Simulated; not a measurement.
Values are calculated unless marked as measured or tabulated.
Q: Ionisation of the einsteinium ion Es+, [Rn] 5f11 7s1, to Es2+, [Rn] 5f11, under several functionals. Dirac Kohn-Sham, spin-unpolarised, spherical densities, finite nucleus; open shells fill j = l - 1/2 first; a radial shooting solver on a logarithmic mesh with Libxc functionals. The NIST Atomic Spectra Database gives 12.2 eV (semi-empirical). Rank these functionals by the error of their Delta-SCF ionisation energy: AM05; Wu-Cohen GGA; PBEsol; BLYP; BP86; PW91.

A: From best to worst: Wu-Cohen GGA 12.324 eV (+0.124); AM05 12.334 eV (+0.134); PBEsol 12.372 eV (+0.172); BP86 12.504 eV (+0.304); PW91 12.505 eV (+0.305); BLYP 12.595 eV (+0.395). Spin polarisation and multiplet splitting are left out, so open shells lie too high by an amount that depends on their filling.

Beside tabulated values, note that spin-unpolarised runs miss the spin-polarisation part of the exchange energy of open shells.

Cost: 12 timed runs behind this took 0.18 to 0.2 s of wall time each (median 0.19 s), on one thread (processor not recorded).
